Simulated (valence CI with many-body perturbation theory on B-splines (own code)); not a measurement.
Ra XV: one-electron terms

Calculated by valence CI with perturbative core correlation (CI+MBPT): six valence electrons over a frozen Dirac-Fock core [Xe] 4f14, a basis of 7 s, 7 p, 8 d, 6 f, 4 g, 1 h functions for each j, with the one-electron correlation potential Σ1, the two-electron term Σ2, the three-electron term Σ3, Breit, model QED; selected CI, second order for the rest, scaled by the run's own slope (own B-spline code, finite nucleus).

No measured levels were compared; by estimate terms of the open shell hold to 2 to 4 % of their energy, and close levels can change places. Core correlation moves these levels by up to 2700 cm⁻¹, and in measured spectra 5 to 20 % of such shifts remained as error; rates that hang on mixing are uncertain with them. Not all symmetries were solved, so the list stops early. Among the levels kept, up to 740 cm⁻¹ of a level comes from second order outside the variational space, and about a tenth of that is noise between levels of different J, which matters for small intervals. Only levels of the ground parity were solved; by the run's estimate the other parity begins above the list, which can be wrong where configurations are misplaced.

These are the spectroscopic orbitals of the CI (the correlating ones are not listed), shaped by the core and the other valence electrons. h is the expectation value of the core's Dirac-Fock operator, without the valence repulsion; Σ1 is computed up to l = 3 at one energy for each symmetry, that of its lowest orbital but kept below the first core excitation, so for empty shells it is not the orbital's own correlation shift; Breit and QED include the response of the core.

| Orbital | h (hartree) | Σ1 (cm⁻¹) | Breit (cm⁻¹) | QED (cm⁻¹) | ⟨r⟩ (bohr) |
| --- | --- | --- | --- | --- | --- |
| 6s1/2 | -12.152 | -11912 | 1180 | 1096 | 1.382 |
| 7s1/2 | -7.6472 | -4198 | 581 | 531 | 2.229 |
| 8s1/2 | -5.2776 | -2084 | 323 | 299 | 3.274 |
| 6p1/2 | -11.217 | -10109 | 1739 | 55.6 | 1.464 |
| 7p1/2 | -7.1631 | -3899 | 888 | 29.1 | 2.347 |
| 8p1/2 | -4.9935 | -2011 | 504 | 17.0 | 3.430 |
| 6p3/2 | -10.572 | -7701 | 806 | 118 | 1.565 |
| 7p3/2 | -6.8373 | -3181 | 430 | 63.3 | 2.466 |
| 8p3/2 | -4.8037 | -1688 | 288 | 37.4 | 3.572 |
| 5d3/2 | -15.897 | -16842 | 1608 | -341 | 0.9014 |
| 6d3/2 | -9.1057 | -5576 | 606 | -86.0 | 1.733 |
| 7d3/2 | -6.0511 | -2631 | 317 | -42.8 | 2.724 |
| 5d5/2 | -15.606 | -15653 | 732 | -202 | 0.9227 |
| 6d5/2 | -8.9839 | -5470 | 325 | -42.6 | 1.760 |
| 7d5/2 | -5.9862 | -2610 | 179 | -20.6 | 2.756 |
| 5f5/2 | -11.54 | -22235 | -83.6 | -181 | 1.142 |
| 6f5/2 | -7.2293 | -6331 | 6.4 | -69.5 | 2.103 |
| 5f7/2 | -11.484 | -20008 | -342 | -148 | 1.151 |
| 6f7/2 | -7.2002 | -5896 | -108 | -55.3 | 2.113 |
| 5g7/2 | -8.048 |  | -112 | -31.8 | 1.613 |
| 5g9/2 | -8.0506 |  | -135 | -29.6 | 1.612 |

Among the shells of the start configuration 5d6, Σ1 is largest in size for 5d3/2, where it is 0.48 % of h.

Lowest root of each symmetry, sizes in configuration state functions:

```json
{"J": "0", "Parity": "even", "Roots": "6", "Reference": "9", "Variational": "45884", "Second order": "2569958", "Change by selected CI (cm⁻¹)": "-27703", "Change by second order (cm⁻¹)": "-69"}
{"J": "1", "Parity": "even", "Roots": "5", "Reference": "15", "Variational": "38290", "Second order": "7365044", "Change by selected CI (cm⁻¹)": "-24540", "Change by second order (cm⁻¹)": "-224"}
{"J": "2", "Parity": "even", "Roots": "9", "Reference": "25", "Variational": "36787", "Second order": "11471055", "Change by selected CI (cm⁻¹)": "-25477", "Change by second order (cm⁻¹)": "-495"}
{"J": "3", "Parity": "even", "Roots": "8", "Reference": "23", "Variational": "36040", "Second order": "14253137", "Change by selected CI (cm⁻¹)": "-23191", "Change by second order (cm⁻¹)": "-614"}
{"J": "4", "Parity": "even", "Roots": "8", "Reference": "19", "Variational": "34814", "Second order": "16379472", "Change by selected CI (cm⁻¹)": "-23604", "Change by second order (cm⁻¹)": "-672"}
{"J": "5", "Parity": "even", "Roots": "3", "Reference": "10", "Variational": "35440", "Second order": "13409259", "Change by selected CI (cm⁻¹)": "-24428", "Change by second order (cm⁻¹)": "-668"}
```

Run time: the calculation behind this took 45 min of wall time on one thread of Intel Xeon at 2.3 GHz. The host was shared with other jobs, which can slow a run.
